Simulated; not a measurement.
Values are calculated unless marked as measured or tabulated.
Am IV, configuration [Rn] 5f6. Code: a radial shooting solver on a logarithmic mesh with Libxc functionals. Model: scalar-relativistic Kohn-Sham, BP86, spin-polarised, spherical densities, finite nucleus; open shells are filled with parallel spins first (spin-orbit coupling, left out, can overturn this in heavy ions); Fermi nuclear charge, rms radius 5.9048 fm.

Normalised radial functions P(r) = r R(r), r in bohr:

r,6p down,5f up
0.0008324,0.0018,0.0000
0.001313,0.0038,0.0000
0.002072,0.0078,0.0000
0.003269,0.0158,0.0000
0.005158,0.0313,0.0000
0.008203,0.0599,0.0001
0.01294,0.1040,0.0004
0.02042,0.1537,0.0020
0.03222,0.1632,0.0089
0.05083,0.0514,0.0359
0.0802,-0.1692,0.1192
0.1265,-0.1858,0.2977
0.1996,0.2040,0.4800
0.315,0.2146,0.3300
0.497,-0.4135,-0.3163
0.7904,-0.1103,-0.9111
1.247,0.7996,-0.8619
1.968,0.7524,-0.4555
3.104,0.2204,-0.1321
4.898,0.0168,-0.0156
7.728,0.0002,-0.0004

6p down: eigenvalue -47.344 eV, 4 radial nodes at r = 0.0570, 0.162, 0.370, 0.832 bohr, <r> = 1.70 bohr, 90 % of the charge inside 2.44 bohr. 5f up: eigenvalue -30.954 eV, 1 radial node at r = 0.409 bohr, <r> = 1.23 bohr, 90 % of the charge inside 1.95 bohr.

Run time: the calculation behind this needed 0.38 s of wall time on one thread (processor not recorded).
